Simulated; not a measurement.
The gradient vanishes at this geometry of [Al(Me)2H]+ (point group Cs).

```xyz
10

Al     0.5444    -0.3101    -0.7390
C     -0.3566    -1.4908     0.5043
H     -0.0918    -2.5000     0.1616
H     -1.4399    -1.3609     0.4707
H     -0.0060    -1.3434     1.5275
C     -0.0120     1.6737    -0.0040
H      1.0245     1.9776     0.1580
H     -0.6528     1.5868     0.8650
H     -0.4745     1.9670    -0.9489
H      1.4648    -0.1998    -1.9950
```
Charge +1, spin multiplicity 2.

Minimum or saddle, according to r2SCAN/def2-TZVP, unrestricted?

Minimum. Vibrational wavenumbers (cm⁻¹): 66, 86, 116, 234, 351, 431, 443, 475, 605, 680, 711, 982 (the lowest ones). No other multiplicity that converged ends lower. At this point <S²> = 0.76.
